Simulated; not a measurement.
Results of a calculation; reference values are marked as such.
Species: neutral ytterbium. Configuration: [Xe] 4f14 6s2. Level of theory: Dirac Kohn-Sham, PBE, spin-unpolarised, spherical densities, finite nucleus; Fermi nuclear charge, rms radius 5.3108 fm (a radial shooting solver on a logarithmic mesh with Libxc functionals).

Normalised radial functions P(r) = r R(r) (large component), r in bohr:

r           5p3/2
0.002908   0.0057
0.003973   0.0101
0.005428   0.0175
0.007415   0.0297
0.01013    0.0492
0.01373    0.0777
0.01876    0.1177
0.02562    0.1654
0.03501    0.2070
0.04782    0.2138
0.06534    0.1462
0.08926   -0.0166
0.1219    -0.2207
0.1666    -0.3085
0.2258    -0.1287
0.3084     0.2569
0.4214     0.4662
0.5757     0.1792
0.7865    -0.4292
1.074     -0.8771
1.468     -0.8902
2.005     -0.5887
2.74      -0.2633
3.713     -0.0802
5.072     -0.0139
6.929     -0.0012
9.467     0.0000
12.93     0.0000

5p3/2: eigenvalue -25.711 eV, 3 radial nodes at r = 0.0870, 0.252, 0.635 bohr, <r> = 1.49 bohr, 90 % of the charge inside 2.21 bohr.

The calculation behind this took 0.27 s of wall time on one thread (processor not recorded).
